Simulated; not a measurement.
Values are calculated unless marked as measured or tabulated.
Fm, configuration [Rn] 5f12 6d2 (not the ground configuration). Code: a radial shooting solver on a logarithmic mesh with Libxc functionals. Model: scalar-relativistic Kohn-Sham, PBE, spin-polarised, spherical densities, finite nucleus; open shells are filled with parallel spins first (spin-orbit coupling, left out, can overturn this in heavy ions); Fermi nuclear charge, rms radius 5.89 fm (estimated from 0.836 A^(1/3) + 0.57 fm).

Unscreened Slater integrals over Kohn-Sham orbitals (hartree). They are taken over the spin-up orbitals.

\begin{tabular}{lr}
integral & value \\ \hline
F0(6d,6d) & 0.22279 \\
F2(6d,6d) & 0.10202 \\
F4(6d,6d) & 0.063492 \\
F0(6d,5f) & 0.31141 \\
F2(6d,5f) & 0.069145 \\
F4(6d,5f) & 0.032542 \\
G1(6d,5f) & 0.037008 \\
G3(6d,5f) & 0.025843 \\
G5(6d,5f) & 0.018943 \\
F0(6d,6p) & 0.30184 \\
F2(6d,6p) & 0.10598 \\
G1(6d,6p) & 0.10034 \\
G3(6d,6p) & 0.061176 \\
F0(6d,6s) & 0.31033 \\
G2(6d,6s) & 0.039648 \\
F0(5f,5f) & 0.81983 \\
F2(5f,5f) & 0.39941 \\
F4(5f,5f) & 0.25902 \\
F6(5f,5f) & 0.18965 \\
F0(5f,6p) & 0.63536 \\
F2(5f,6p) & 0.27177 \\
G2(5f,6p) & 0.17663 \\
G4(5f,6p) & 0.12917 \\
F0(5f,6s) & 0.75273 \\
G3(5f,6s) & 0.23005 \\
F0(6p,6p) & 0.55843 \\
F2(6p,6p) & 0.30290 \\
F0(6p,6s) & 0.62003 \\
G1(6p,6s) & 0.37200 \\
F0(6s,6s) & 0.71742 \\
\end{tabular}

Derived for the open shells (J is the average intra-shell exchange parameter used in DFT+U). 5f: F4/F2 = 0.648, F6/F2 = 0.475, J = (286 F2 + 195 F4 + 250 F6)/6435 = 0.03297 hartree. 6d: Racah B = F2/49 - 5 F4/441 = 0.001362 hartree, C = 35 F4/441 = 0.005039 hartree, C/B = 3.70, F4/F2 = 0.622, J = (F2 + F4)/14 = 0.01182 hartree.

Cost: the run behind this took 0.42 s on one thread (processor not recorded).
